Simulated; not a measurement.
C4H10In, doublet, geometry from GFN2-xTB (such geometries of metal compounds can be far from the true shape) (the spin is typed, not shown lowest) (core potentials on In). Base run: HF/def2-SV(P).

Here is a job for the program.
Input:
```yaml
crystal:
  periodic: [false, false, false]
  atoms:
    - {symbol: In, position_ang: [0.52255082, 0.11091274, 0.09546448]}
    - {symbol: C, position_ang: [-0.95838512, -0.71695823, 1.86304033]}
    - {symbol: C, position_ang: [-0.70962100, -2.19533506, 2.09301009]}
    - {symbol: H, position_ang: [-1.96947651, -0.54010065, 1.48625371]}
    - {symbol: H, position_ang: [-0.81678652, -0.14472989, 2.78228406]}
    - {symbol: H, position_ang: [0.30234153, -2.36652019, 2.46531725]}
    - {symbol: H, position_ang: [-0.83238832, -2.75924332, 1.16515931]}
    - {symbol: H, position_ang: [-1.40770894, -2.61020520, 2.82733321]}
    - {symbol: C, position_ang: [-0.32756829, 0.44693269, -2.17777208]}
    - {symbol: C, position_ang: [-0.86797167, 1.85804339, -2.30665015]}
    - {symbol: H, position_ang: [-1.12384716, -0.29317635, -2.29476362]}
    - {symbol: H, position_ang: [0.45050344, 0.25202494, -2.91862042]}
    - {symbol: H, position_ang: [-0.06947519, 2.59339005, -2.18885308]}
    - {symbol: H, position_ang: [-1.62751592, 2.05432304, -1.54594336]}
    - {symbol: H, position_ang: [-1.32935978, 2.02341681, -3.28569579]}
basis:
  gaussian:
    orbitals: def2-SV_P_.json
hamiltonian:
  xc: hf
magnetization: {spin_polarized: true, initial_magnetization: 1}
```
The basis file holds def2-SV(P) in the JSON format of the Basis Set Exchange.

Variants of this job, named by their change:

| change | ΔE vs base (eV) | <S^2> |
|---|---|---|
| base | 0.00 | 0.808 |
| charge = 0; multiplicity = 6 | (withheld) | (withheld) |
| charge = 0; multiplicity = 4; reference = restricted open-shell | 2.40 | 3.750 |
| charge = 0; multiplicity = 4 | 1.97 | 3.836 |
| charge = -1; multiplicity = 1 | 0.19 | 0.000 |
| charge = 2; multiplicity = 2 | 18.28 | 0.961 |
| charge = 1; multiplicity = 3 | 6.28 | 2.099 |
| reference = restricted open-shell | 0.15 | 0.750 |
| charge = 1; multiplicity = 1 | (withheld) | 0.000 |
| charge = 1; multiplicity = 3; reference = restricted open-shell | (withheld) | 2.000 |

Problem. What belongs in the gaps?

Solution. 
- charge = 0; multiplicity = 6, ΔE vs base (eV): 6.54
- charge = 0; multiplicity = 6, <S^2>: 8.770
- charge = 1; multiplicity = 1, ΔE vs base (eV): 6.35
- charge = 1; multiplicity = 3; reference = restricted open-shell, ΔE vs base (eV): 6.70

All states are at the same geometry, so the differences are vertical. Another spin state of an ion may lie lower. Anions depend strongly on diffuse functions, and one that lies above the neutral species isn't bound at this level. A row whose <S^2> is well above S(S+1) is a mixture of spin states.
